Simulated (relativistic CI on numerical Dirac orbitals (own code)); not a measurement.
**Slater and spin-orbit integrals, At XX**

These numbers are calculated, not measured: Dirac-Coulomb-Breit CI, orbitals from a KLI potential per configuration, model QED (radiative potential, 1s self-energy scaled to tabulated hydrogen-like ionisation energies), unscaled Slater integrals (own radial code, finite nucleus).

Slater integrals F^k, G^k are unscaled and averaged over j, outside the closed core [Kr] 4d10; ζ comes from projecting the Hamiltonian with its Breit term on Σ l·s of the shell.

- 4f14 5s2 5p4: F^2(5p,5p) = 131870, ζ(5p) = 200790 cm⁻¹; <r>(5p) = 0.8058, <r^2>(5p) = 0.7252 (bohr units).
- 4f14 5s 5p5: G^1(5s,5p) = 170360, ζ(5p) = 200030 cm⁻¹; <r>(5s) = 0.7406, <r^2>(5s) = 0.6107, <r>(5p) = 0.8056, <r^2>(5p) = 0.7248 (bohr units).
- 4f14 5s2 5p3 5d: F^2(5p,5p) = 131940, ζ(5p) = 201570, F^2(5p,5d) = 121890, G^1(5p,5d) = 151250, G^3(5p,5d) = 96565, ζ(5d) = 20768 cm⁻¹; <r>(5p) = 0.8051, <r^2>(5p) = 0.724, <r>(5d) = 0.8984, <r^2>(5d) = 0.9049 (bohr units).

Averages of the first 10 configurations, taken without configuration mixing, which lowers the lowest level and can move excited configurations by several eV; other configurations of the list can lie among them:

```tsv
Configuration	Parity	States	Average energy above the lowest level (eV)
4f14 5s2 5p4	even	15	26.8
4f14 5s 5p5	odd	12	108.6
4f14 5s2 5p3 5d	odd	200	125.1
4f14 5p6	even	1	196.3
4f14 5s 5p4 5d	even	300	204.5
4f13 5s2 5p5	even	84	146.2
4f14 5s2 5p3 5f	even	280	225.4
4f14 5s 5p4 5f	odd	420	305.2
4f14 5s2 5p3 5g	odd	360	303.6
4f14 5s2 5p3 6s	odd	40	212.5
```

Cost: the calculation behind this took 1.1 s of wall time on one thread of Arm Neoverse V1. The host was shared with other jobs.
